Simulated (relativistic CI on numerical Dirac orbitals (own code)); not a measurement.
# Inner-shell lines of Ge6+

Calculated at this level of theory: Dirac-Coulomb-Breit CI, separate exchange-only KLI orbitals for each configuration, a model potential for QED, valence Slater integrals scaled by 0.85 (own radial code, finite nucleus).

Configuration list (outside the closed core 1s2 2s2 3s2 3p6): 2p⁶3d⁸, 2p⁵3d⁹, 2p⁵3d⁸4s, 2p⁵3d⁸4d. Levels of other configurations are missing.

The table holds the strongest lines. The upper levels have an inner-shell vacancy. Auger decay, open to those above the ionisation limit, is not computed, and radiative decays to configurations outside the model are missing too. Absolute energies can be off by a few tenths of a per cent, so close lines can change order. LS names give the leading component, which can be well under half, for lower levels too. Brackets number the levels in order of energy.

```csv
λ (Å),Upper,Lower,A (s⁻¹),gA (s⁻¹)
10.4214,2p⁵3d⁹ ¹P°1 [17],2p⁶3d⁸ ¹S0 [9],4.08e+12,1.23e+13
10.3956,2p⁵3d⁹ ¹D°2 [11],2p⁶3d⁸ ¹D2 [4],8.86e+12,4.43e+13
10.3923,2p⁵3d⁹ ³D°3 [12],2p⁶3d⁸ ³P2 [5],1.64e+12,1.15e+13
10.3823,2p⁵3d⁹ ³D°2 [13],2p⁶3d⁸ ³P2 [5],5.64e+12,2.82e+13
10.3763,2p⁵3d⁹ ³P°1 [14],2p⁶3d⁸ ³P1 [6],5.84e+12,1.75e+13
10.3759,2p⁵3d⁹ ³P°1 [14],2p⁶3d⁸ ³P2 [5],3.85e+12,1.16e+13
10.3758,2p⁵3d⁹ ³D°2 [13],2p⁶3d⁸ ¹D2 [4],2.62e+12,1.31e+13
10.3743,2p⁵3d⁹ ³F°4 [10],2p⁶3d⁸ ³F4 [1],7.28e+12,6.55e+13
10.3724,2p⁵3d⁹ ³P°0 [15],2p⁶3d⁸ ³P1 [6],1.76e+13,1.76e+13
10.3711,2p⁵3d⁹ ¹F°3 [16],2p⁶3d⁸ ¹G4 [8],1.67e+13,1.17e+14
10.3623,2p⁵3d⁹ ¹P°1 [17],2p⁶3d⁸ ³P0 [7],3.23e+12,9.68e+12
10.3612,2p⁵3d⁹ ³D°3 [12],2p⁶3d⁸ ³F4 [1],1.57e+13,1.10e+14
10.3573,2p⁵3d⁹ ¹F°3 [16],2p⁶3d⁸ ¹D2 [4],1.40e+12,9.77e+12
10.3556,2p⁵3d⁹ ³D°2 [13],2p⁶3d⁸ ³F3 [2],1.28e+13,6.42e+13
10.3548,2p⁵3d⁹ ¹P°1 [17],2p⁶3d⁸ ¹D2 [4],6.13e+12,1.84e+13
10.3518,2p⁵3d⁹ ³P°1 [14],2p⁶3d⁸ ³F2 [3],6.15e+12,1.84e+13
10.3373,2p⁵3d⁹ ¹P°1 [17],2p⁶3d⁸ ³F2 [3],8.22e+12,2.47e+13
10.3372,2p⁵3d⁹ ¹F°3 [16],2p⁶3d⁸ ³F3 [2],3.32e+12,2.33e+13
10.3329,2p⁵3d⁹ ¹F°3 [16],2p⁶3d⁸ ³F4 [1],3.20e+12,2.24e+13
10.1595,2p⁵3d⁹ ³D°1 [21],2p⁶3d⁸ ¹S0 [9],3.75e+12,1.13e+13
10.1323,2p⁵3d⁹ ³F°2 [18],2p⁶3d⁸ ³P2 [5],2.65e+12,1.32e+13
10.1221,2p⁵3d⁹ ¹F°3 [20],2p⁶3d⁸ ¹G4 [8],1.36e+13,9.53e+13
10.122,2p⁵3d⁹ ³P°2 [19],2p⁶3d⁸ ³P1 [6],6.10e+12,3.05e+13
10.1216,2p⁵3d⁹ ³P°2 [19],2p⁶3d⁸ ³P2 [5],5.43e+12,2.72e+13
10.1093,2p⁵3d⁹ ³F°2 [18],2p⁶3d⁸ ³F2 [3],5.42e+12,2.71e+13
10.1025,2p⁵3d⁹ ³D°1 [21],2p⁶3d⁸ ³P2 [5],4.89e+12,1.47e+13
10.0987,2p⁵3d⁹ ³P°2 [19],2p⁶3d⁸ ³F2 [3],2.14e+12,1.07e+13
10.0963,2p⁵3d⁹ ³D°1 [21],2p⁶3d⁸ ¹D2 [4],3.91e+12,1.17e+13
10.0962,2p⁵3d⁹ ³P°2 [19],2p⁶3d⁸ ³F3 [2],6.10e+12,3.05e+13
10.0898,2p⁵3d⁹ ¹F°3 [20],2p⁶3d⁸ ³F3 [2],4.69e+12,3.28e+13
10.0857,2p⁵3d⁹ ¹F°3 [20],2p⁶3d⁸ ³F4 [1],1.88e+12,1.32e+13
10.0796,2p⁵3d⁹ ³D°1 [21],2p⁶3d⁸ ³F2 [3],7.35e+12,2.20e+13
9.62245,2p⁵3d⁸4d ¹H°5 [326],2p⁶3d⁸ ¹G4 [8],9.06e+11,9.97e+12
9.40421,2p⁵3d⁸4d ³G°4 [417],2p⁶3d⁸ ³F4 [1],1.04e+12,9.36e+12
9.40121,2p⁵3d⁸4d ¹H°5 [475],2p⁶3d⁸ ¹G4 [8],1.06e+12,1.17e+13
```

The run behind this took 0.94 s (wall time) on one thread (processor not recorded).
